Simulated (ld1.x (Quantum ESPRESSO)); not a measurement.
silicon (Si): RRKJ pseudisation with PBE, scalar-relativistic reference atom.

ld1.x (Quantum ESPRESSO) 7.5 was run on this input:

```
&input
   title='Si', zed=14., rel=1, dft='PBE', iswitch=3,
   config='[Ne] 3s2 3p2',
   nld=2, rlderiv=2.55, eminld=-3.0, emaxld=5.0, deld=0.02
 /
 &inputp
   pseudotype=2, tm=.false., lloc=1,
   nlcc=.false.,
   file_pseudopw='Si.UPF', file_wfcaegen='ae.wfc', file_wfcncgen='nc.wfc', file_beta='beta', file_chi='chi'
 /
2
3S  1  0   2.00   0.00  1.70  1.70  0.0
3P  2  1   2.00   0.00  2.35  2.35  0.0
 &test
   configts(1)='3s2 3p2'
 /
```

Command:

```bash
ld1.x < Si.in > Si.out
```

Resulting log (shortened: banner, matrices, multipoles, cross overlaps and the repeated all-electron block are left out):

```
[... start of the log left out ...]
     3 0     3S 1( 2.00)        -0.7947        -0.3974       -10.8128
     3 1     3P 1( 2.00)        -0.3000        -0.1500        -4.0812

     final scf error:  5.1E-15 reached in  24 iterations

     Etot =    -579.674871 Ry,    -289.837435 Ha,   -7886.878406 eV

     Ekin =     581.106155 Ry,     290.553077 Ha,    7906.352011 eV
     Encl =   -1383.798685 Ry,    -691.899343 Ha,  -18827.540255 eV
     Eh   =     264.316384 Ry,     132.158192 Ha,    3596.207606 eV
     Exc  =     -41.298724 Ry,     -20.649362 Ha,    -561.897768 eV

     normalization and overlap integrals

     s(1S/1S) =  1.000000  <r> =   0.1113  <r2> =    0.0167  r(max) =   0.0723
     s(2S/2S) =  1.000000  <r> =   0.5680  <r2> =    0.3856  r(max) =   0.4543
     s(2P/2P) =  1.000000  <r> =   0.5376  <r2> =    0.3649  r(max) =   0.3861
     s(3S/3S) =  1.000000  <r> =   2.1632  <r2> =    5.4537  r(max) =   1.7967
     s(3P/3P) =  1.000000  <r> =   2.7953  <r2> =    9.4191  r(max) =   2.1672

     ------------------------ End of All-electron run ------------------------

     --------------------- Generating NC pseudopotential ---------------------

      Generating local pot.: lloc=1, matching radius rcloc =   2.3500

      Wfc   3S  rcut= 1.709  Estimated cut-off energy=       42.02 Ry
     l=   0 Node at 0.25562153
      This function has    1 nodes for 0 < r <    1.709

 %%%%%%%%%%%%%%%%%%%%%%%%%%%%%%%%%%%%%%%%%%%%%%%%%%%%%%%%%%%%%%%%%%%%%%%%%%%%%%
     Error in routine compute_phi (1):
     phi has nodes before r_c
 %%%%%%%%%%%%%%%%%%%%%%%%%%%%%%%%%%%%%%%%%%%%%%%%%%%%%%%%%%%%%%%%%%%%%%%%%%%%%%

     stopping ...
```

The run stopped because the RRKJ expansion in Bessel functions gave a pseudo-wave with a node inside its radius.

The run took about 0.08 s on one core of a shared server CPU.
